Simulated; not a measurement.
`Cl[SiH2]C[SiH2]Cl` + HBr → `Cl[SiH2]CBr` + `[SiH3]Cl`  (substitution at a C–Si bond)

Program: an electronic-structure code. Geometries: PBE0-D4/def2-TZVP. ΔE: electronic, gas phase. CCSD(T)/CBS is the MP2 limit (def2-TZVPP, def2-QZVPP) plus CCSD(T) − MP2 in def2-TZVPP, frozen cores. This one scheme is used for every species. DFT in def2-TZVPP. For Br outer-core shells are correlated without core-valence functions, which leaves a few kJ/mol of doubt a bond. Scalar relativity is left out up to krypton. One conformer a species, not always the lowest.

`Cl[SiH2]C[SiH2]Cl`:

```xyz
11

Cl    2.977    0.411   -1.444
Si    1.092   -0.346   -1.119
C     0.333    0.473    0.369
Si   -1.393   -0.086    0.786
Cl   -2.067    0.919    2.450
H     1.227   -1.807   -0.911
H     0.289   -0.082   -2.337
H     0.978    0.289    1.235
H     0.315    1.555    0.199
H    -1.421   -1.535    1.097
H    -2.328    0.209   -0.325
```

HBr:

```xyz
2

Br   -0.271   -0.642    0.138
H     0.271    0.642   -0.138
```

`Cl[SiH2]CBr`:

Cartesian coordinates in Å:
```
Cl -1.047 0.109 -2.181
Si -0.872 0.261 -0.146
C 0.900 -0.060 0.361
Br 1.397 -1.896 -0.025
H -1.773 -0.725 0.488
H -1.241 1.645 0.242
H 1.033 0.087 1.433
H 1.602 0.580 -0.172
```

`[SiH3]Cl`:

Cartesian coordinates in Å:
```
Si 0.014 0.034 0.123
Cl -0.207 -0.504 -1.846
H 1.414 0.465 0.339
H -0.301 -1.140 0.969
H -0.920 1.145 0.415
```

**Question.** Is it downhill or uphill in electronic energy at CCSD(T)/CBS, and by how much? (Best estimate.)

**Answer.** The calculation gave: Uphill: ΔE = +18.4 kcal/mol.

**Question.** What do these levels give: PBE-D4, r2SCAN0-D4, CAM-B3LYP-D4, ωB97M-V, PBE-QIDH, revPBE, r2SCANh, CAM-B3LYP, CCSD/def2-SVP, MP2/def2-TZVPP, HF/def2-QZVPP, CCSD/CBS(def2)? (An estimate is asked.)

**Answer.** Computed: PBE-D4 18.3, r2SCAN0-D4 19.7, CAM-B3LYP-D4 18.6, ωB97M-V 18.9, PBE-QIDH 19.2, revPBE 17.0, r2SCANh 19.2, CAM-B3LYP 18.0, CCSD/def2-SVP 19.4, MP2/def2-TZVPP 18.8, HF/def2-QZVPP 16.7, CCSD/CBS(def2) 18.4 kcal/mol.

Largest T1 diagnostic among the species: 0.009.

In def2-TZVPP, CCSD(T) changes the Hartree–Fock value by +1.8 kcal/mol (the triples alone add +0.0 kcal/mol) and MP2 changes it by +2.2 kcal/mol. From PBE to PBE0 (25 % exact exchange), in def2-TZVPP and without D4, ΔE moves by +0.8 kcal/mol. At CCSD(T), def2-SVP lies +0.9 kcal/mol from the extrapolated value and def2-TZVPP +0.0 kcal/mol.

Wall-clock times of runs on species here (2 to 11 atoms): PBE-D4/def2-TZVPP single point (4 runs), 0.55 to 7 s each on 2 to 4 threads; CAM-B3LYP-D4/def2-TZVPP single point (4 runs), 0.53 to 13 s each on 2 to 4 threads; r2SCAN0-D4/def2-TZVPP single point (4 runs), 0.9 to 17 s each on 2 to 4 threads; B97M-V/def2-TZVPP single point (4 runs), 1.4 to 21 s each on 2 to 4 threads; MP2/def2-QZVPP single point (2 runs), 8.5 to 19 s each on 2 to 4 threads, plus one NVIDIA H100 GPU for one of the runs; PBE0-D4/def2-TZVP vibrational analysis (4 runs), 3.5 s to 2 min each on 2 to 4 threads, plus one NVIDIA H100 GPU for one of the runs. They ran on AMD EPYC 7R13 or Arm Neoverse V1 (where recorded). Some hosts and some GPUs were shared, so the times are rough. The program was a development build.
